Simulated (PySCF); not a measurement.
C2H5S (SMILES [CH2-]SC), charge -1, singlet, geometry from GFN2-xTB (in this run its highest filled SCF level lies above zero, so its values depend strongly on the basis, on diffuse functions most of all); B3LYP/def2-SV(P) (PySCF).

A correct input:

The PySCF input:
```python
from pyscf import gto, scf, dft

mol = gto.M(
    atom='''
C 
S  1 1.698489
C  2 1.954602 1 117.963346
H  1 1.097452 2 113.791660 3 -64.346829
H  1 1.097452 4 111.141728 2 -130.029744
H  3 1.085294 2 106.799778 1 -180.000000
H  3 1.087410 6 110.600751 2 -118.683268
H  3 1.087410 6 110.600752 7 -122.633464
''',
    basis='def2-sv(p)',
    charge=-1,
    verbose=4,
)

mf = dft.RKS(mol)
mf.xc = 'b3lyp'
mf.kernel()
```

It converges to -477.16991 Eh.

Edit:
```diff
 mf = dft.RKS(mol)
-mf.xc = 'b3lyp'
+mf0 = mf
+mf = mf0.density_fit(auxbasis='def2-universal-jkfit')
+mf0.xc = 'b3lyp'
 mf.kernel()
```

Q: What does the program do after this edit?

A: xc was set on the first object after density_fit() had made a second one. The run ends without an error, but with the wrong result: -475.02275 Eh against -477.16991 Eh for the correct input (2.15 Eh). Signs: functional in use LDA,VWN in place of b3lyp.

Edit:
```diff
     charge=-1,
+    max_memory=4,
 )
```

Q: Predict the outcome of the edited job.

A: max_memory was typed in GB, but PySCF reads MB. The program accepts it and gives the same energy as the correct input, -477.16991 Eh, so here the slip does no harm.

Edit:
```diff
 H  1 1.097452 2 113.791660 3 -64.346829
-H  1 1.097452 4 111.141728 2 -130.029744
+H  1 1.097452 4 1.939789 2 -130.029744
 H  3 1.085294 2 106.799778 1 -180.000000
```

Q: What does the program do after this edit?

A: The angle in row 5 of the Z-matrix is in radians. The run ends without an error, but with the wrong result: -464.19761 Eh against -477.16991 Eh for the correct input (12.97 Eh). Signs: nuclear repulsion 114.25 Eh in place of 100.32 Eh.

Edit:
```diff
     charge=-1,
+    spin=1,
 )
```

Q: What happens when this is run?

A: spin was given the multiplicity 2S+1, but PySCF reads 2S. The program stops before any SCF cycle: `RuntimeError: Electron number 34 and spin 1 are not consistent`.
